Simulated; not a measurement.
```yaml
crystal:
  periodic: [false, false, false]
  atoms:
    - {symbol: Mo, position_ang: [0.139582, 0.004229, -0.052500]}
    - {symbol: C, position_ang: [-1.720083, 0.642215, 1.488122]}
    - {symbol: C, position_ang: [-0.450129, 1.193998, 1.883450]}
    - {symbol: C, position_ang: [0.385188, 0.081793, 2.239035]}
    - {symbol: C, position_ang: [-0.312517, -1.138522, 1.950962]}
    - {symbol: C, position_ang: [-1.636462, -0.764523, 1.527190]}
    - {symbol: H, position_ang: [-2.588459, 1.225035, 1.160086]}
    - {symbol: H, position_ang: [-0.224837, 2.256826, 2.025828]}
    - {symbol: H, position_ang: [1.414209, 0.153009, 2.610971]}
    - {symbol: H, position_ang: [0.037470, -2.157827, 2.148814]}
    - {symbol: H, position_ang: [-2.428291, -1.463714, 1.234503]}
    - {symbol: C, position_ang: [-1.771729, -0.829387, -1.567790]}
    - {symbol: C, position_ang: [-0.443574, -1.239526, -1.962365]}
    - {symbol: C, position_ang: [0.261125, -0.043291, -2.330985]}
    - {symbol: C, position_ang: [-0.559698, 1.093084, -2.017508]}
    - {symbol: C, position_ang: [-1.841431, 0.571992, -1.600649]}
    - {symbol: H, position_ang: [-2.567846, -1.505107, -1.232498]}
    - {symbol: H, position_ang: [-0.111084, -2.271352, -2.123226]}
    - {symbol: H, position_ang: [1.280852, -0.001989, -2.727092]}
    - {symbol: H, position_ang: [-0.331509, 2.144051, -2.228278]}
    - {symbol: H, position_ang: [-2.701765, 1.180440, -1.296774]}
    - {symbol: N, position_ang: [1.879612, 0.096683, -0.049014]}
    - {symbol: C, position_ang: [3.270260, 0.175841, 0.178622]}
    - {symbol: H, position_ang: [3.509451, 0.181104, 1.272093]}
    - {symbol: H, position_ang: [3.808636, -0.690239, -0.272547]}
    - {symbol: H, position_ang: [3.703020, 1.105165, -0.258429]}
basis:
  gaussian: {orbitals: def2-TZVP}
total_charge: 1
magnetization: {spin_polarized: true, initial_magnetization: 1}
hamiltonian: {xc: pbe0, dispersion: d4}
scf: {omitted_lower_state_checks: [starts]}
output: {orbitals: {seedname: orbitals}}
```

```sh
$ dft run in.yaml --threads 6 --pin off --events-out ev --progress --plain --max-ram 7833MiB
```

Question: Does this run fit into the memory that it is given?

Answer: No. It has 490 basis functions, and the program plans for 7.84 GiB where 7.64 GiB are given.

Timing: the PBE0-D4/def2-TZVP single point behind this (26 atoms in its input) lasted 10 s of wall time on 6 threads of Arm Neoverse V2. The host was shared, and the program was a development build.
